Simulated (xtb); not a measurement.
C₃H₈N, charge -1, singlet, from a rough starting geometry (a state made from the parent by changing its charge); GFN2-xTB (xtb).

Input for xtb:
```
$ xtb mol.xyz --gfn 2 --chrg -1 --opt vtight --json

# file mol.xyz
12

C      1.40146774     0.54212765     0.11789239
C      0.58574414    -0.64983428    -0.33095564
N     -0.72085961    -0.38233640    -0.86727087
C     -1.66821345     0.04259419     0.06650389
H      2.36224088     0.25710432     0.45964712
H      1.64156219     1.22018860    -0.84498447
H      0.97777154     1.20657374     0.81030238
H      1.14136905    -1.22950617    -1.09194208
H      0.47073147    -1.34170302     0.57797765
H     -1.56205334     1.08306075     0.49263097
H     -1.72539662    -0.65043302     0.98997523
H     -2.59476785     0.01369390    -0.33771669
```

Output, abridged:

```
   ID    Z sym.   atoms
    1    6 C      1, 2, 4
    2    7 N      3
    3    1 H      5-12

           -------------------------------------------------
          |                Calculation Setup                |
           -------------------------------------------------

           -------------------------------------------------
          |                 G F N 2 - x T B                 |
           -------------------------------------------------

          ...................................................
          :                      SETUP                      :
          :.................................................:
          :  # basis functions                  24          :
          :  # atomic orbitals                  24          :
          :  # shells                           16          :
          :  # electrons                        26          :
          :  max. iterations                   250          :
          :  Hamiltonian                  GFN2-xTB          :
          :  restarted?                      false          :
          :  GBSA solvation                  false          :
          :  PC potential                    false          :
          :  electronic temp.          300.0000000     K    :
          :  accuracy                    1.0000000          :
          :  -> integral cutoff          0.2500000E+02      :
          :  -> integral neglect         0.1000000E-07      :
          :  -> SCF convergence          0.1000000E-05 Eh   :
          :  -> wf. convergence          0.1000000E-03 e    :
          :  Broyden damping             0.4000000          :
          :  net charge                         -1          :
          :  unpaired electrons                  0          :
          ...................................................

 iter      E             dE          RMSdq      gap      omega  full diag
   1    -13.6063627 -0.136064E+02  0.376E+00    9.07       0.0  T
   2    -13.6918847 -0.855220E-01  0.154E+00    6.96       1.0  T
   3    -13.6925180 -0.633310E-03  0.865E-01    6.88       1.0  T
   4    -13.6926414 -0.123410E-03  0.829E-02    6.61       1.0  T
   5    -13.6926502 -0.881986E-05  0.447E-02    6.62       1.0  T
   6    -13.6926511 -0.846195E-06  0.607E-03    6.63       4.8  T
   7    -13.6926512 -0.840720E-07  0.185E-03    6.63      15.6  T
   8    -13.6926512 -0.340500E-08  0.516E-04    6.63      55.9  T
   9    -13.6926512 -0.323018E-09  0.156E-04    6.63     184.6  T

[...]
 * total energy  :   -13.5322410 Eh     change       -0.1473091E-01 Eh
 * total energy  :   -13.5346096 Eh     change       -0.2368621E-02 Eh
 * total energy  :   -13.5348473 Eh     change       -0.2376796E-03 Eh
 * total energy  :   -13.5349392 Eh     change       -0.9187975E-04 Eh
 * total energy  :   -13.5349575 Eh     change       -0.1836244E-04 Eh
 * total energy  :   -13.5349651 Eh     change       -0.7553762E-05 Eh
 * total energy  :   -13.5349695 Eh     change       -0.4429219E-05 Eh
 * total energy  :   -13.5349724 Eh     change       -0.2853726E-05 Eh
 * total energy  :   -13.5349752 Eh     change       -0.2834216E-05 Eh
 * total energy  :   -13.5349761 Eh     change       -0.8692605E-06 Eh
 * total energy  :   -13.5349765 Eh     change       -0.3998529E-06 Eh
 * total energy  :   -13.5349766 Eh     change       -0.9571476E-07 Eh
   *** GEOMETRY OPTIMIZATION CONVERGED AFTER 13 ITERATIONS ***
         :: total energy             -13.534976572243 Eh    ::
[...]
     9   1 H        0.912    -0.107     5.805     3.769
    10   1 H        0.914    -0.111     5.971     3.822
    11   1 H        0.914    -0.107     5.819     3.773
    12   1 H        0.923    -0.058     4.298     3.242

 Mol. C6AA /au·bohr⁶  :       1331.121798
 Mol. C8AA /au·bohr⁸  :      25579.183834
 Mol. α(0) /au        :         54.803025

Wiberg/Mayer (AO) data.
largest (>0.10) Wiberg bond orders for each atom

 ---------------------------------------------------------------------------
     #   Z sym  total        # sym  WBO       # sym  WBO       # sym  WBO
 ---------------------------------------------------------------------------
     1   6 C    3.979 --     6 H    0.992     7 H    0.991     5 H    0.989
                             2 C    0.932
     2   6 C    3.979 --     3 N    1.133     8 H    0.968     1 C    0.932
                             9 H    0.924
     3   7 N    2.463 --     2 C    1.133     4 C    1.111
     4   6 C    3.980 --     3 N    1.111    12 H    0.977    11 H    0.934
                            10 H    0.933
     5   1 H    0.999 --     1 C    0.989
     6   1 H    1.000 --     1 C    0.992
     7   1 H    1.000 --     1 C    0.991
     8   1 H    0.997 --     2 C    0.968
     9   1 H    0.989 --     2 C    0.924
    10   1 H    0.988 --     4 C    0.933
    11   1 H    0.989 --     4 C    0.934
    12   1 H    0.997 --     4 C    0.977
 ---------------------------------------------------------------------------

Topologies differ in total number of bonds
Writing topology from bond orders to xtbtopo.mol

molecular dipole:
                 x           y           z       tot (Debye)
 q only:        0.910       0.490       0.645
   full:        1.077       0.647       1.235       4.478
molecular quadrupole (traceless):
                xx          xy          yy          xz          yz          zz
 q only:       -3.151      -0.606       2.041      -1.130      -1.004       1.110
  q+dip:       -2.063      -1.210       2.311      -2.607      -1.854      -0.248
   full:       -1.727      -1.257       2.184      -2.635      -1.741      -0.457

optimized geometry written to: xtbopt.xyz

           -------------------------------------------------
          | TOTAL ENERGY              -13.534976572243 Eh   |
          | GRADIENT NORM               0.000046202179 Eh/α |
          | HOMO-LUMO GAP               8.644680573234 eV   |
           -------------------------------------------------
```
